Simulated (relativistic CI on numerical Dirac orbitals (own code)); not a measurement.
## Forbidden lines of Hs83+

Calculated at this level of theory: Dirac-Coulomb-Breit CI, separate exchange-only KLI orbitals for each configuration, model QED (radiative potential, 1s self-energy scaled to tabulated hydrogen-like ionisation energies), unscaled Slater integrals (own radial code, finite nucleus).

Configuration list (outside the closed core [Ne]): 3s²3p⁶3d⁷, 3s²3p⁵3d⁸, 3s²3p⁴3d⁹, 3s3p⁶3d⁸, 3p⁶3d⁹, 3s3p⁵3d⁹, 3s²3p⁶3d⁶4s, 3s²3p⁶3d⁶4p, 3s²3p⁴3d⁸4s, 3s²3p⁶3d⁶4d, 3s²3p⁵3d⁷4s, 3s²3p⁶3d⁶4f, 3s²3p⁴3d⁸4p, 3s²3p⁶3d⁵4s², 3s²3p⁵3d⁷4p, 3s²3p⁴3d⁸4d, 3s²3p⁶3d⁵4s4p, 3s3p⁵3d⁸4s, 3s²3p⁵3d⁷4d, 3s²3p⁶3d⁵4s4d, 3s²3p⁶3d⁶5s, 3s²3p⁶3d⁵4p², 3s²3p⁵3d⁶4s², 3s²3p⁵3d⁷4f, 3s²3p⁶3d⁶5p, 3s3p⁶3d⁷4s, 3s²3p⁶3d⁶5d, 3s3p⁵3d⁸4d, 3s²3p⁶3d⁶5f, 3p⁶3d⁸4s, 3s3p⁶3d⁷4p, 3s²3p⁵3d⁷5s, 3p⁶3d⁸4p, 3p⁶3d⁷4s². Levels of other configurations are missing.

```
λ vac (Å)                 Lower                     Upper  Type   A (s⁻¹)  log gf
   2.8404   3s²3p⁶3d⁷ ⁴F9/2 [1]  3s²3p⁶3d⁶4s ⁴G11/2 [112]    E2  4.05e+10   -3.23
   2.8410   3s²3p⁶3d⁷ ⁴F9/2 [1]  3s²3p⁶3d⁶4s ⁴H13/2 [111]    E2  9.19e+10   -2.81
   2.8424   3s²3p⁶3d⁷ ⁴F9/2 [1]   3s²3p⁶3d⁶4s ⁴D5/2 [110]    E2  6.64e+10   -3.32
   2.8430   3s²3p⁶3d⁷ ⁴F9/2 [1]   3s²3p⁶3d⁶4s ⁴D7/2 [109]    E2  7.13e+10   -3.16
   2.8469   3s²3p⁶3d⁷ ⁴F9/2 [1]   3s²3p⁶3d⁶4s ⁶D7/2 [106]    E2  4.76e+09   -4.33
   2.8472   3s²3p⁶3d⁷ ⁴F9/2 [1]   3s²3p⁶3d⁶4s ⁶D9/2 [105]    E2  4.13e+10   -3.30
   2.8531   3s²3p⁶3d⁷ ²P3/2 [2]   3s²3p⁶3d⁶4s ⁴D1/2 [114]    E2  1.84e+10   -4.35
   2.8544   3s²3p⁶3d⁷ ²P3/2 [2]   3s²3p⁶3d⁶4s ⁴P3/2 [113]    E2  3.87e+10   -3.72
   2.8622   3s²3p⁶3d⁷ ²P3/2 [2]   3s²3p⁶3d⁶4s ⁶D7/2 [106]    E2  6.75e+09   -4.18
   2.8623   3s²3p⁶3d⁷ ²D5/2 [3]   3s²3p⁶3d⁶4s ⁴D1/2 [114]    E2  2.86e+10   -4.15
   2.8714   3s²3p⁶3d⁷ ²D5/2 [3]   3s²3p⁶3d⁶4s ⁶D7/2 [106]    E2  5.58e+09   -4.26
   2.8717   3s²3p⁶3d⁷ ²D5/2 [3]   3s²3p⁶3d⁶4s ⁶D9/2 [105]    E2  7.56e+09   -4.03
   3.1251   3s²3p⁶3d⁷ ⁴F9/2 [1]    3s²3p⁶3d⁶4s ⁴P5/2 [80]    E2  9.94e+10   -3.06
   3.1254   3s²3p⁶3d⁷ ²D5/2 [3]    3s²3p⁶3d⁶4s ⁴P1/2 [82]    E2  1.81e+11   -3.28
   3.1312   3s²3p⁶3d⁷ ⁴F7/2 [4]   3s²3p⁶3d⁶4s ⁴P3/2 [113]    E2  9.10e+10   -3.27
   3.1327   3s²3p⁶3d⁷ ⁴F7/2 [4]  3s²3p⁶3d⁶4s ⁴G11/2 [112]    E2  1.41e+10   -3.60
   3.1333   3s²3p⁶3d⁷ ⁴F9/2 [1]    3s²3p⁶3d⁶4s ²F7/2 [79]    E2  1.49e+11   -2.75
   3.1350   3s²3p⁶3d⁷ ⁴F7/2 [4]   3s²3p⁶3d⁶4s ⁴D5/2 [110]    E2  9.89e+10   -3.06
   3.1357   3s²3p⁶3d⁷ ⁴F7/2 [4]   3s²3p⁶3d⁶4s ⁴D7/2 [109]    E2  1.05e+11   -2.91
   3.1380   3s²3p⁶3d⁷ ⁴F9/2 [1]    3s²3p⁶3d⁶4s ⁴F9/2 [78]    E2  9.68e+10   -2.85
   3.1389   3s²3p⁶3d⁷ ⁴F9/2 [5]  3s²3p⁶3d⁶4s ⁴G11/2 [112]    E2  5.39e+10   -3.02
   3.1396   3s²3p⁶3d⁷ ⁴F9/2 [5]  3s²3p⁶3d⁶4s ⁴H13/2 [111]    E2  4.81e+09   -4.00
   3.1405   3s²3p⁶3d⁷ ⁴F7/2 [4]   3s²3p⁶3d⁶4s ⁶D7/2 [106]    E2  1.25e+10   -3.83
   3.1408   3s²3p⁶3d⁷ ²P3/2 [2]    3s²3p⁶3d⁶4s ²D3/2 [81]    E2  1.65e+11   -3.01
   3.1409   3s²3p⁶3d⁷ ⁴F7/2 [4]   3s²3p⁶3d⁶4s ⁶D9/2 [105]    E2  2.33e+10   -3.46
   3.1420   3s²3p⁶3d⁷ ⁴F9/2 [5]   3s²3p⁶3d⁶4s ⁴D7/2 [109]    E2  4.55e+10   -3.27
   3.1435   3s²3p⁶3d⁷ ²P3/2 [2]    3s²3p⁶3d⁶4s ⁴P5/2 [80]    E2  2.00e+10   -3.75
   3.1439   3s²3p⁶3d⁷ ⁴P3/2 [6]   3s²3p⁶3d⁶4s ⁴D1/2 [114]    E2  1.61e+11   -3.32
   3.1450  3s²3p⁶3d⁷ ²H11/2 [7]  3s²3p⁶3d⁶4s ²H11/2 [115]    E2  1.59e+11   -2.55
   3.1454   3s²3p⁶3d⁷ ⁴P3/2 [6]   3s²3p⁶3d⁶4s ⁴P3/2 [113]    E2  1.31e+10   -4.11
   3.1468   3s²3p⁶3d⁷ ⁴F9/2 [5]   3s²3p⁶3d⁶4s ⁶D7/2 [106]    E2  1.02e+10   -3.92
   3.1472   3s²3p⁶3d⁷ ⁴F9/2 [5]   3s²3p⁶3d⁶4s ⁶D9/2 [105]    E2  2.50e+10   -3.43
   3.1493   3s²3p⁶3d⁷ ⁴P3/2 [6]   3s²3p⁶3d⁶4s ⁴D5/2 [110]    E2  2.73e+10   -3.61
   3.1494  3s²3p⁶3d⁷ ²H11/2 [7]  3s²3p⁶3d⁶4s ⁴H13/2 [111]    E2  4.87e+10   -2.99
   3.1500   3s²3p⁶3d⁷ ⁴P3/2 [6]   3s²3p⁶3d⁶4s ⁴D7/2 [109]    E2  5.44e+10   -3.19
   3.1518   3s²3p⁶3d⁷ ²P3/2 [2]    3s²3p⁶3d⁶4s ²F7/2 [79]    E2  3.85e+10   -3.34
   3.1519   3s²3p⁶3d⁷ ²D5/2 [3]    3s²3p⁶3d⁶4s ²D3/2 [81]    E2  7.92e+10   -3.33
   3.1524   3s²3p⁶3d⁷ ⁴P5/2 [8]   3s²3p⁶3d⁶4s ⁴D5/2 [110]    E2  6.30e+10   -3.25
   3.1530   3s²3p⁶3d⁷ ²P1/2 [9]   3s²3p⁶3d⁶4s ⁴D5/2 [110]    E2  3.06e+10   -3.56
   3.1531   3s²3p⁶3d⁷ ⁴P5/2 [8]   3s²3p⁶3d⁶4s ⁴D7/2 [109]    E2  1.91e+10   -3.64
   3.1546   3s²3p⁶3d⁷ ²D5/2 [3]    3s²3p⁶3d⁶4s ⁴P5/2 [80]    E2  2.58e+10   -3.64
   3.1580   3s²3p⁶3d⁷ ⁴P5/2 [8]   3s²3p⁶3d⁶4s ⁶D7/2 [106]    E2  3.21e+10   -3.42
   3.1630   3s²3p⁶3d⁷ ²D5/2 [3]    3s²3p⁶3d⁶4s ²F7/2 [79]    E2  9.33e+10   -2.95
   3.1678   3s²3p⁶3d⁷ ²D5/2 [3]    3s²3p⁶3d⁶4s ⁴F9/2 [78]    E2  9.24e+09   -3.86
   3.1693  3s²3p⁶3d⁷ ²F5/2 [11]   3s²3p⁶3d⁶4s ⁴D7/2 [109]    E2  1.08e+10   -3.89
```

Terms are leading LS components. Brackets give the number of a level in order of energy, since labels repeat. The list gives strong lines, with weight on those to low levels, among the lowest 400 of 9845 levels, so that lines to higher ones, which can be the strongest, are missing. Levels whose partners in the same complex of configurations lie outside the list can be far off, and so can their lines. Rates are taken at the computed energies, electric ones in the length gauge.

At this charge energies of transitions that change n are usually good to better than 1 %, and those within a shell (Δn = 0) to a few per cent.

LS names give the leading component of a level, which can be under half, so a name can repeat, a term be missing and a line seem to break the LS rules.

Time and hardware: the run behind this took 18 s of wall time on one thread (processor not recorded).
